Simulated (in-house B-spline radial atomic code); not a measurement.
B97-1 excitations of Th4+

Method: B97-1. Computed with an all-electron radial atomic-structure program (B-spline basis): linear response of the closed shell [Xe] 4f14 5d10 6s2 6p6 with the functional's adiabatic kernel; scalar-relativistic (spin-free one-electron X2C), finite nucleus, no spin-orbit coupling, no double excitations, S, P, D and F terms only; shells from n = 4 respond. Only terms of natural parity with L up to 3 were computed.

Spin-orbit coupling is strong here, so these LS terms don't match observed levels.

Command:
```bash
python run_td.py task.json out
```
Settings (radii: box in bohr, nucleus in fm):
```
Z                        90
electrons                86
configuration            [Xe] 4f14 5d10 6s2 6p6
hamiltonian              x2c
method                   b97_1
box_radius               19.1
rms_radius               5.7848
intervals                70
```

Time taken, with all properties: 3.2 s on 1 thread of Intel(R) Xeon(R) 6975P-C (Granite Rapids), with other jobs on the host.

The lowest states, in the order of their Tamm-Dancoff energies; the method's threshold (minus the highest occupied level) is 56.56 eV. Labels give the largest channel, * marks a mixed state, and oscillator strengths are full-response dipole values. Semilocal kernels can invert the small singlet-triplet splittings of Rydberg terms. Energies in eV:

```
     state  full response  Tamm-Dancoff  oscillator strength
6p → 5f 3D         18.359        18.423                    -
6p → 5f 1D         21.541        21.760                    -
6p → 6d 3P         22.753        22.814                    -
6p → 6d 3F              ?             ?                    -
6p → 6d 1F         24.191        24.211                    -
6p → 7s 3P         26.397        26.409                    -
6p → 7s 1P         26.539        26.599               0.0303
6p → 6d 1P         28.243        28.927                 6.73
6p → 7p 3S          32.57         32.60                    -
6p → 7p 3D          32.94         32.95                    -
6p → 7p 1D          33.07         33.08                    -
6p → 7p 1S          34.40         34.53                    -
6p → 7d 3P          40.00         40.01                    -
6p → 7d 3F          40.24         40.26                    -
6p → 6f 3D              ?             ?                    -
6p → 7d 1F          40.65         40.66                    -
6p → 6f 1D          40.76         40.76                    -
6p → 8s 3P          40.84         40.85                    -
6p → 8s 1P          40.94         40.95                0.139
6p → 7d 1P          41.27         41.42                0.516
6s → 5f 3F          42.36         42.40                    -
6p → 8p 3S          43.28         43.28                    -
```

(1) Where does 6p → 6d 3F lie?

(2) Where does 6p → 6f 3D lie?

(3) How large is the singlet-triplet splitting of 6p → 5f (D terms) in Tamm-Dancoff?

(4) What polarisabilities and dispersion coefficient does the method give?

Results:

(1) At 23.041 eV in full response, 23.117 eV in Tamm-Dancoff.

(2) At 40.59 eV in full response, 40.60 eV in Tamm-Dancoff.

(3) 3.34 eV, from the unrounded values.

(4) Dipole 7.621 bohr³, quadrupole 28.3 bohr⁵, C6 54.44 hartree·bohr⁶ for two such species.
